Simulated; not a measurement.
`S=CCB1C[SiH2]1` + `C/N=[CH]\[GeH3]` → `C/N=C\B1C[SiH2]1` + `S=C[CH2][GeH3]`  (redistribution)

Gas-phase electronic energies from the program, PBE0-D4/def2-TZVP geometries. CCSD(T)/CBS is the MP2 limit (def2-TZVPP, def2-QZVPP) plus CCSD(T) − MP2 in def2-TZVPP, frozen cores. Double bonds are as drawn, so ΔE can hold a change between cis and trans. DFT in def2-TZVPP. B3LYP here is the variant with VWN-RPA as its local correlation; programs differ in this. For Ge outer-core shells are correlated without core-valence functions, which leaves a few kJ/mol of doubt a bond. Scalar relativity is left out up to krypton. Each species was taken in one conformer, which may not be the lowest.

```csv
level,ΔE (kJ/mol),difference from CCSD(T)/CBS
r2SCAN-D4,-13.0,-2.1
B3LYP-D4,-12.6,-1.7
ωB97X-V,-8.6,2.3
ωB97M-V,-9.7,1.2
B2PLYP,-11.9,-1.0
PBE,-12.0,-1.1
r2SCAN,-12.9,-2.0
PBE0,-11.5,-0.6
B3LYP,-11.7,-0.8
MP2/def2-TZVPP,-14.3,-3.4
SCS-MP2/def2-TZVPP,-12.5,-1.6
CCSD/def2-TZVPP,-9.3,1.6
CCSD(T)/def2-TZVPP,-10.5,0.4
HF/def2-QZVPP,-7.2,3.7
SCS-MP2/def2-QZVPP,-12.7,-1.8
HF/CBS(def2),-7.2,3.7
CCSD(T)/CBS,-10.9,0
```

Largest T1 diagnostic among the species: 0.016.

In def2-TZVPP, CCSD(T) changes the Hartree–Fock value by −3.4 kJ/mol (the triples alone add −1.1 kJ/mol) and MP2 changes it by −7.2 kJ/mol.

CCSD(T)/CBS has its own doubt, a few kJ/mol and more with outer-core shells, so smaller differences from it don't rank the levels.

Wall times of runs on species here (10 to 14 atoms): PBE0-D4/def2-TZVPP single point (4 runs), 2.8 to 5.5 s each; B3LYP-D4/def2-TZVPP single point (4 runs), 4.4 to 8 s each; MP2/def2-QZVPP single point (4 runs), 32 to 41 s each; CCSD(T)/def2-TZVPP single point (4 runs), 2.7 to 17 min each. They ran on 4 threads of various Arm Neoverse and Intel Xeon processors. The hosts were shared, so the times are rough. The program was a development build.
